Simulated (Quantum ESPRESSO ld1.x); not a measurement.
Question: U XXI, configuration [Xe] 4f14 5d4. Calculated with ld1.x of Quantum ESPRESSO 7.5: scalar-relativistic Kohn-Sham, LDA (Slater exchange, Perdew-Zunger correlation), spin-polarised, spherical densities, point nucleus; open shells are filled with parallel spins first. Some entries of the table are withheld. Estimate them.

| orbital | occ. | eigenvalue (hartree) | r(max) (bohr) |
|---|---|---|---|
| 1s up | 1 | -4279.98 | 0.0081 |
| 1s down | 1 | -4279.98 | 0.0081 |
| 2s up | 1 | -813.390 | 0.048 |
| 2s down | 1 | -813.352 | 0.048 |
| 2p up | 3 | -678.291 | 0.041 |
| 2p down | 3 | -678.258 | 0.041 |
| 3s up | 1 | -217.154 | 0.136 |
| 3s down | 1 | -217.133 | 0.136 |
| 3p up | 3 | -179.667 | 0.140 |
| 3p down | 3 | -179.645 | 0.140 |
| 3d up | 5 | -147.260 | 0.114 |
| 3d down | 5 | -147.230 | 0.114 |
| 4s up | 1 | -66.8170 | 0.303 |
| 4s down | 1 | -66.7798 | 0.303 |
| 4p up | 3 | -54.5322 | 0.326 |
| 4p down | 3 | -54.4945 | 0.326 |
| 4d up | 5 | -42.2261 | 0.328 |
| 4d down | 5 | -42.1821 | 0.328 |
| 4f up | 7 | -29.1939 | 0.284 |
| 4f down | 7 | -29.1473 | 0.284 |
| 5s up | 1 | -26.1611 | 0.623 |
| 5s down | 1 | -25.9935 | 0.623 |
| 5p up | 3 | -22.0898 | (1) |
| 5p down | 3 | -21.9025 | (2) |
| 5d up | 4 | (3) | 0.754 |
| 5d down | 0 | (4) | 0.748 |

Answer: 
(1) 5p up r(max) (bohr): 0.685
(2) 5p down r(max) (bohr): 0.685
(3) 5d up eigenvalue (hartree): -17.6902
(4) 5d down eigenvalue (hartree): -17.4952

Timing: the run behind this took 0.81 s of wall time on one thread (processor not recorded).
